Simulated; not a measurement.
Am V, configuration [Rn] 5f5. Method: scalar-relativistic Kohn-Sham, r2SCAN, spin-polarised, spherical densities, finite nucleus; open shells are filled with parallel spins first (spin-orbit coupling, left out, can overturn this in heavy ions); meta-GGA in the generalised Kohn-Sham scheme; Fermi nuclear charge, rms radius 5.9048 fm; computed with a radial shooting solver on a logarithmic mesh with Libxc functionals.

Local quantities along the radius. ELF = 1/(1 + alpha^2) is the electron localisation function; alpha = (tau - tau_W)/tau_unif compares the Pauli kinetic energy density with that of the uniform gas (summed over spins); r v_xc is r times the local exchange-correlation potential of spin up (hartree bohr, multiplicative part alone); s = |grad rho|/(2 (3 pi^2)^(1/3) rho^(4/3)) is the reduced gradient. tau is taken from the large components.

r (bohr)    ELF    alpha   r v_xc       s
0.001307  0.999  0.02383  -0.2195  0.8357
0.001771  0.999  0.02933  -0.2618  0.7501
0.002381  0.999  0.03791  -0.3115  0.6954
0.003227  0.997  0.05302  -0.3711  0.6660
0.004373  0.993  0.08134  -0.4386  0.6624
0.005879  0.981   0.1377  -0.5114  0.6831
0.007968  0.933   0.2685  -0.5932  0.7234
0.0108    0.750   0.5770  -0.6309  0.7523
0.01452   0.441    1.125  -0.5576  0.6798
0.01968   0.342    1.387  -0.6931  0.4418
0.02645   0.537   0.9284  -0.8423  0.2853
0.03585   0.735   0.5999   -1.028  0.3338
0.04859   0.662   0.7152   -1.088  0.4552
0.06533   0.377    1.284   -1.024  0.4139
0.08854   0.479    1.042   -1.257  0.2036
0.12      0.705   0.6470   -1.534  0.3102
0.1613    0.455    1.095   -1.344  0.4546
0.2186    0.395    1.238   -1.465  0.1729
0.2963    0.714   0.6336   -1.870  0.2788
0.3984    0.506   0.9879   -1.547  0.5378
0.5399    0.358    1.339   -1.343  0.3352
0.7317    0.646   0.7398   -1.701  0.3853
0.9838    0.447    1.113   -1.527  0.5421
1.333     0.499    1.003   -1.452  0.5252
1.807     0.619   0.7848   -1.269  0.8757
2.429     0.336    1.406  -0.7697   1.949
3.293     0.024    6.334  -0.3357   5.837
4.462     0.000    77.90  -0.1028   25.64

On this mesh the ELF has minima near r = 0.020, 0.076, 0.19, 0.46, 1.1 bohr, which separate the shells, and maxima near 0.042 (0.74), 0.12 (0.70), 0.30 (0.71), 0.73 (0.65), 1.8 (0.62).

Cost: the run behind this needed 0.75 s on one thread of Intel Xeon Platinum 8259CL. The host was shared, so the time is rough.
